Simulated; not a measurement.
A set of 12 reactions (ligand exchange), with CCSD(T)/CBS values in kJ/mol:

```csv
reaction,ΔE
`C[N]=[W]([NH2])(=[N]C)[O]C` + NH₃ → `C[N]=[W]([NH2])([NH2])=[N]C` + CH₃OH,35.9
`[F][Ti]([Cl])([Cl])[Br]` + H–F → `[F][Ti]([F])([Cl])[Cl]` + HBr,-5.0
`C[O][Ti]1234([OH])([N](C)C)[C@H]5[C@@H]1[C@@H]2[C@@H]3[C@H]54` + NH₃ → `C[O][Ti]1234([NH2])([N](C)C)[C@H]5[C@@H]1[C@@H]2[C@@H]3[C@H]54` + H₂O,42.6
`[SiH3]/C=[CH]/[GeH3]` + `O[SiH2]S` → `O[SiH2][S][GeH3]` + `C=C[SiH3]`,-59.0
`[F][Ti]([Cl])([Cl])[Br]` + HCl → `[Cl][Ti]([Cl])([Cl])[Br]` + H–F,5.6
`BN(CC)[SiH2]Cl` + `[SiH3]S` → `BS[SiH3]` + `CCN[SiH2]Cl`,44.2
`C[SiH](O)O[SiH3]` + PH₃ → `C[SiH](O)P` + `O[SiH3]`,113.4
`BN(CC)[SiH2]Cl` + `N[SiH](O)O` → `O[SiH](O)N[SiH2]Cl` + `BNCC`,-23.8
`CC[Si]Br` + `O[SiH3]` → `CC[Si]O[SiH3]` + HBr,-6.0
`CC[Si]Br` + H–F → `CC[Si]F` + HBr,-24.6
`CC[Si]Br` + `[SiH3]N[SiH3]` → `[SiH3]N([SiH3])[Si]Br` + `CC`,-131.2
`C[SiH](O)O[SiH3]` + `CCO` → `CCO[SiH3]` + `C[SiH](O)O`,14.5
```

Gas-phase electronic energies from the program, PBE0-D4/def2-TZVP geometries. CCSD(T)/CBS adds triple-zeta CCSD(T) − MP2 to the extrapolated MP2 energy (def2 sets, frozen cores). This one scheme is used for every species. Functionals use def2-TZVPP. B3LYP here is the variant with VWN-RPA as its local correlation; programs differ in this. Elements past krypton have def2 core potentials. For Br, Ge, Ti, W outer-core shells are correlated without core-valence functions, which leaves a few kJ/mol of doubt a bond. Scalar relativity is left out up to krypton. Each species was taken in one conformer, which may not be the lowest.

**Question.** Give the mean, mean absolute and largest difference (level minus CCSD(T)/CBS, kJ/mol) for: r2SCAN-D4, PBE0-D4, B3LYP-D4, ωB97X-V, ωB97M-V, B2PLYP, B3LYP, HF/def2-TZVPP, SCS-MP2/def2-TZVPP, CCSD/def2-TZVPP, CCSD(T)/def2-TZVPP, MP2/def2-QZVPP, HF/CBS(def2), CCSD/CBS(def2). (Best estimate.)

**Answer.** The program gave:
| level | mean | mean absolute | largest |
| --- | --- | --- | --- |
| r2SCAN-D4 | -0.2 | 6.6 | -17.2 |
| PBE0-D4 | -0.6 | 5.8 | -13.3 |
| B3LYP-D4 | -0.5 | 5.5 | -15.4 |
| ωB97X-V | -0.5 | 7.7 | -27.5 |
| ωB97M-V | -0.5 | 5.9 | -21.5 |
| B2PLYP | 0.1 | 4.6 | -10.7 |
| B3LYP | 0.1 | 8.4 | -23.2 |
| HF/def2-TZVPP | 1.8 | 12.9 | -29.0 |
| SCS-MP2/def2-TZVPP | 0.2 | 3.5 | 7.9 |
| CCSD/def2-TZVPP | 0.5 | 6.3 | -17.6 |
| CCSD(T)/def2-TZVPP | 0.2 | 3.9 | -9.0 |
| MP2/def2-QZVPP | -0.1 | 4.2 | -15.1 |
| HF/CBS(def2) | 1.4 | 13.6 | -29.7 |
| CCSD/CBS(def2) | 0.3 | 3.0 | -8.6 |

The largest T1 diagnostic in the set is 0.024, for `[F][Ti]([F])([Cl])[Cl]` (customary mark 0.02).

CCSD(T)/CBS is a level of theory with its own doubt, and the functionals carry their triple-zeta basis error, so these figures describe this set and don't rank the functionals.

Wall-clock times of runs on species here (2 to 28 atoms): PBE0-D4/def2-TZVPP single point (37 runs), 0.15 to 6 s each on 2 to 11 threads, plus one NVIDIA H100 GPU for 7 of the runs; wB97X-V/def2-TZVPP single point (37 runs), 0.4 to 13 s each on 2 to 11 threads, plus one NVIDIA H100 GPU for 7 of the runs; MP2/def2-QZVPP single point (26 runs), 3.7 to 33 s each on 2 to 11 threads, plus one NVIDIA H100 GPU for 6 of the runs; PBE0-D4/def2-TZVP vibrational analysis (29 runs), 0.8 s to 3.4 min each on 2 to 4 threads, plus one NVIDIA H100 GPU for one of the runs. They ran on various AMD EPYC, Arm Neoverse and Intel Xeon processors (where recorded). Some hosts and some GPUs were shared with other jobs. The program was a development build.
